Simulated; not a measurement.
Reactions of CH₇ClO₃Si₂, SMILES `CO[SiH](O)[SiH](O)Cl`.

Isolated molecules relaxed with PBE0-D4/def2-TZVP; ΔE leaves out vibrations. CCSD(T)/CBS adds triple-zeta CCSD(T) − MP2 to the extrapolated MP2 energy (def2 sets, frozen cores). This one scheme is used for every species, atoms too. No spin–orbit coupling; open shells (•) take unrestricted orbitals. Spin–orbit coupling would lower the free atoms: a little for C, Cl, O, Si. One conformer a species, not always the lowest.

Q: Order these by ΔE at CCSD(T)/CBS, lowest first. (Best estimate.)
A. `CO[Si@@H](O)[Si@@H](O)Cl` + CH₄ → `C[Si@@H](O)[Si@H](O)Cl` + CH₃OH
B. `CO[Si@@H](O)[Si@@H](O)Cl` + HCl → `CO[Si@H](Cl)[Si@H](O)Cl` + H₂O
C. `CO[Si@@H](O)[Si@@H](O)Cl` → `O[SiH2][SiH](O)Cl` + `C=O`
D. `CO[Si@@H](O)[Si@@H](O)Cl` + H₂O → `CO[SiH](O)[SiH](O)O` + HCl
E. `CO[Si@@H](O)[Si@@H](O)Cl` → C• + Cl• + 7 H• + 3 O• + 2 Si•
F. `CO[Si@@H](O)[Si@@H](O)Cl` + H₂ → `O[SiH2][SiH](O)Cl` + CH₃OH
G. `CO[Si@@H](O)[Si@@H](O)Cl` → `C[O]`• + `O[SiH][SiH](O)Cl`•
H. `CO[Si@@H](O)[Si@@H](O)Cl` + ethylene → `C=C[Si@H](O)[Si@@H](O)Cl` + CH₃OH

A: B (-11.7 kJ/mol), D (+9.6 kJ/mol), F (+89.7 kJ/mol), H (+101.0 kJ/mol), A (+109.8 kJ/mol), C (+214.7 kJ/mol), G (+500.9 kJ/mol), E (+5255.5 kJ/mol).

Largest T1 diagnostic: 0.019, for `C[O]`•.

Wall times of runs on species here (2 to 15 atoms): PBE0-D4/def2-TZVP vibrational analysis (8 runs), 0.15 to 29 s each on 2 threads; PBE0-D4/def2-TZVP relaxation (15 runs), 0.15 to 96 s each on 2 to 4 threads, plus one NVIDIA H100 GPU for 6 of the runs. They ran on AMD EPYC 7R13 or Arm Neoverse V2 (where recorded). Some hosts and some GPUs were shared, so the times are rough. The program was a development build.
